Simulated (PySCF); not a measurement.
**Static response to an electric field**

Compound: C6H6F (charge +1).
Atom-mapped SMILES: `[F:1][C:2]1=[CH:3][CH+:4][CH2:5][CH:6]=[CH:7]1` (hydrogens: H8 on C3; H9 on C4; H10, H11 on C5; H12 on C6; H13 on C7)

Structure used (GFN2-xTB), in Å, numbered top down from 1:
```xyz
13
C6H6F angstrom
F      2.6941    0.5398    0.4739
C      1.4352    0.2882    0.2527
C      1.0060   -1.0510    0.2466
C     -0.3089   -1.3218    0.0136
C     -1.2778   -0.2564   -0.2288
C     -0.7574    1.1080   -0.2055
C      0.5599    1.3658    0.0291
H      1.7309   -1.8315    0.4275
H     -0.6612   -2.3440    0.0044
H     -2.1209   -0.3481    0.4783
H     -1.8102   -0.4405   -1.1786
H     -1.4490    1.9204   -0.3805
H      0.9550    2.3715    0.0494
```

Level: PBE0/def2-SVPD (PySCF), static field, nuclei fixed, core orbitals frozen in the response. The polarisability tensor in these axes (au):

```
x   79.64  2.58  7.65
y    2.58 69.81 -1.26
z    7.65 -1.26 39.75
```

What are the eigenvalues, a third of the trace, and Δα (Δα² = ½Σ(αi − αj)² over the three pairs)?

Principal values 38.24, 69.44 and 81.52 au; mean 63.07 au = 9.35 Å³ = 10.40 × 10⁻⁴⁰ C²·m²/J; Δα = 38.68 au (61 % of the mean).

What depolarisation ratio follows for Rayleigh scattering of linearly polarised light, taking the static tensor?

ρ = 3Δα²/(45ᾱ² + 4Δα²) = 4488.1/(178991 + 5984.2) = 0.0243.

Give the principal axes and the span of the nuclei along them.

Largest value along (0.97, 0.19, 0.17), where the nuclei span 4.82 Å; middle along (-0.18, 0.98, -0.09), 4.35 Å; least along (-0.18, 0.05, 0.98), 1.69 Å. The response follows the extents in order.

Traceless (Buckingham) quadrupole moment about the centre of nuclear charge: eigenvalues?

-13.45, 6.06, 7.39 D·Å. The values depend on the origin, since the species is charged. The electronic extent ⟨r²⟩ about the same centre is 650 bohr², a root-mean-square distance of 1.91 Å for the 50 electrons.

Sum over states: ᾱ = Σ f/ω², ω in Eh. What share falls to these 6 lowest TDDFT singlets (eV, f)? 4.49, 0.1094; 5.27, 0.0000; 5.66, 0.1202; 6.47, 0.0043; 7.06, 0.0000; 7.46, 0.5806.

They add up to 14.61 au, 23.2 % of the 63.07 au; the largest single term is 7.73 au, from the state at 7.46 eV. Terms in order: 4.02, 0.00, 2.78, 0.08, 0.00, 7.73 au. Higher excitations give the rest. The strengths listed sum to 0.815.

Isolated species at its GFN2-xTB geometry, gas phase.

These values come from a run that also computed excited states. The run took about 60 s of CPU time (one thread, shared machine).
